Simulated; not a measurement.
Consider the formal exchange of groups at the In–Se bond: `C[Se][InH2]` + `CCC` → `C[CH](C)[InH2]` + `C[SeH]`.

Calculated with an electronic-structure code (gas phase, PBE0-D4/def2-TZVP geometries, no zero-point term in ΔE). CBS: MP2 limit from def2 TZ/QZ plus the TZ coupled-cluster correction, frozen cores. Functionals use def2-TZVPP. B3LYP here is the variant with VWN-RPA as its local correlation; programs differ in this. HSE06 is defined as in plane-wave codes. def2 core potentials past Kr. For In, Se outer-core shells are correlated without core-valence functions, which leaves a few kJ/mol of doubt a bond. Scalar relativity is left out up to krypton.

```tsv
level	ΔE (kJ/mol)	difference from CCSD(T)/CBS
LDA (SPW92)	156.0	-0.4
revPBE-D4	152.6	-3.8
BLYP-D4	155.7	-0.7
r2SCAN-D4	162.5	6.1
B97M-V	160.8	4.4
PBE0-D4	160.8	4.4
B3LYP-D4	159.9	3.5
r2SCANh-D4	163.6	7.2
r2SCAN0-D4	165.2	8.8
HSE06-D4	161.1	4.7
BHLYP-D4	166.7	10.3
ωB97X-V	156.4	0.0
ωB97M-V	156.3	-0.1
B2PLYP	161.0	4.6
PBE-QIDH	161.7	5.3
PBE	158.9	2.5
BLYP	160.5	4.1
r2SCAN	163.2	6.8
PBE0	162.7	6.3
B3LYP	163.4	7.0
r2SCANh	164.3	7.9
r2SCAN0	166.0	9.6
HSE06	162.9	6.5
BHLYP	168.5	12.1
CAM-B3LYP	160.3	3.9
LC-ωPBE	156.5	0.1
RPA@PBE/def2-TZVPP	144.7	-11.7
HF/def2-SVP	173.9	17.5
MP2/def2-SVP	160.5	4.1
CCSD/def2-SVP	159.1	2.7
CCSD(T)/def2-SVP	157.9	1.5
MP2/def2-TZVPP	153.6	-2.8
CCSD/def2-TZVPP	153.8	-2.6
CCSD(T)/def2-TZVPP	152.2	-4.2
HF/def2-QZVPP	174.9	18.5
MP2/def2-QZVPP	155.7	-0.7
SCS-MP2/def2-QZVPP	155.3	-1.1
HF/CBS(def2)	174.8	18.4
MP2/CBS(def2)	157.7	1.3
CCSD/CBS(def2)	158.0	1.6
CCSD(T)/CBS	156.4	0
```

Largest T1 diagnostic among the species: 0.013.

In def2-TZVPP, CCSD(T) changes the Hartree–Fock value by −23.5 kJ/mol (the triples alone add −1.6 kJ/mol) and MP2 changes it by −22.1 kJ/mol. From BLYP to BHLYP (50 % exact exchange), in def2-TZVPP and without D4, ΔE moves by +8.0 kJ/mol.

CCSD(T)/CBS has its own doubt, a few kJ/mol and more with outer-core shells, so smaller differences from it don't rank the levels.

Wall-clock times of runs on species here (6 to 13 atoms): revPBE-D4/def2-TZVPP single point (4 runs), 1.3 to 9.1 s each; r2SCAN-D4/def2-TZVPP single point (4 runs), 3.5 to 18 s each; wB97X-V/def2-TZVPP single point (4 runs), 5 to 29 s each; PBE0-D4/def2-TZVP vibrational analysis (4 runs), 43 s to 10 min each. They ran on 2 to 4 threads of AMD EPYC (where recorded). Some hosts were shared with other jobs. The program was a development build.
